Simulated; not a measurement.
Species: Ho4+. Configuration: [Kr] 4d10 4f9 5s2 5p5.75 6s0.25 (fractional occupations, a model configuration). All-electron calculation, Dirac Kohn-Sham, BP86, spin-unpolarised, spherical densities, point nucleus; open shells fill j = l - 1/2 first. Program: a radial shooting solver on a logarithmic mesh with Libxc functionals.

Spin-orbit splittings of the eigenvalues, e(l+1/2) - e(l-1/2), with zeta = 2 splitting/(2l+1) and mean radii in bohr:

| shell | occ. | splitting (eV) | zeta (eV) | <r> j=l-1/2 | <r> j=l+1/2 |
|---|---|---|---|---|---|
| 2p | 6 | 857.2 | 571.5 | 0.07290 | 0.08007 |
| 3p | 6 | 179.0 | 119.3 | 0.2191 | 0.2327 |
| 3d | 10 | 39.08 | 15.63 | 0.2054 | 0.2096 |
| 4p | 6 | 40.44 | 26.96 | 0.5270 | 0.5575 |
| 4d | 10 | 7.392 | 2.957 | 0.5858 | 0.5965 |
| 4f | 9 | 1.119 | 0.3198 | 0.7383 | 0.7475 |
| 5p | 5.75 | 6.103 | 4.068 | 1.342 | 1.423 |
| 5d | 0 | 0.6889 | 0.2756 | 1.850 | 1.881 |
| 5f | 0 | 0.04427 | 0.01265 | 3.572 | 3.587 |
| 6p | 0 | 1.273 | 0.8484 | 3.084 | 3.226 |

Time and hardware: the run behind this took 0.19 s of wall time on one thread (processor not recorded).
